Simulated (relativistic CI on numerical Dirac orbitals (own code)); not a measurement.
# Sensitivity of the levels of Bh LXXXVIII to α and to the nuclear radius

Computed by Dirac-Coulomb-Breit CI, separate exchange-only KLI orbitals for each configuration, derivatives by finite differences, unscaled Slater integrals, QED left out (own radial code, finite nucleus).

Configuration list (outside the closed core [Ne]): 3s²3p⁶3d², 3s²3p⁵3d³, 3s3p⁶3d³, 3s²3p⁶3d4s, 3s²3p⁶3d4p, 3s²3p⁶4s². Double excitations out of closed p, d and f shells are left out; levels of such configurations are missing from the list, as are those of other unlisted configurations, and high levels can miss mixing partners.

With x = (α/α₀)² − 1 an excitation energy changes as ω = ω₀ + qx; K = 2q/ω₀ is the relative enhancement. Terms are leading LS components, so labels can repeat. The field-shift factor is F = δν/δ⟨r²⟩ for the transition from the lowest level.

Lowest level 3s²3p⁶3d² ³F2.

```tsv
Level	ω₀ (cm⁻¹)	q (cm⁻¹)	K	F (GHz/fm²)
3s²3p⁶3d² ³P0	339073	51170	0.302	18.5
3s²3p⁶3d² ³F3	3328093	3.535e+06	2.12	661
3s²3p⁶3d² ³P2	3464596	3.541e+06	2.04	659
3s²3p⁶3d² ¹G4	3500960	3.518e+06	2.01	665
3s²3p⁶3d² ³P1	3547338	3.573e+06	2.01	663
3s²3p⁵3d³ ³D°2	3670211	470700	0.256	519
3s²3p⁵3d³ ³P°1	3772463	499900	0.265	526
3s²3p⁵3d³ ³F°3	3791281	456100	0.241	521
3s²3p⁵3d³ ³P°0	3800165	497700	0.262	526
3s²3p⁶3d² ³F4	6756643	7.071e+06	2.09	1320
3s²3p⁵3d³ ⁵F°3	6866029	3.983e+06	1.16	1170
3s²3p⁶3d² ¹D2	6885150	7.098e+06	2.06	1320
3s²3p⁵3d³ ⁵G°4	6932340	3.966e+06	1.14	1170
```

At this charge energies of transitions that change n are usually good to better than 1 %, and those within a shell (Δn = 0) to a few per cent.
